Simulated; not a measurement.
The numbers below are computed, except where a source is named.
Species: Cr3+. Configuration: [Ar] 3d3 (the NIST ground configuration).

Level of theory: Dirac Kohn-Sham, LDA (Slater exchange, Perdew-Wang correlation), spin-unpolarised, spherical densities, point nucleus; open shells fill j = l - 1/2 first (a radial shooting solver on a logarithmic mesh with Libxc functionals).

Energy parts (Ry):
total: -2093.00150
kinetic: 2116.74198
electron-nucleus: -4942.54458
Hartree: 823.69559
exchange-correlation: -90.89450

Orbitals (lengths in bohr, moments of r in powers of bohr; r(max) is where P^2 peaks):
orbital  occ.  eigenvalue (Ry)   r(max)       <r^4>
1s1/2       2        -434.0257  0.04168  0.00007641
2s1/2       2        -51.87488   0.2441     0.01824
2p1/2       2        -44.56235   0.1961     0.01388
2p3/2       4        -43.92879   0.1985     0.01441
3s1/2       2         -8.25211   0.7732       1.335
3p1/2       2         -6.20213   0.7856       1.796
3p3/2       4         -6.12276   0.7923       1.857
3d3/2       3         -2.89832   0.7866       4.997
3d5/2       0         -2.89014   0.7888       5.046

The highest occupied level is 3d3/2 at -39.434 eV. The density falls to 0.001 e/bohr^3 at r = 2.78 bohr.

Run time: the run behind this took 0.08 s of wall time on one thread (processor not recorded).
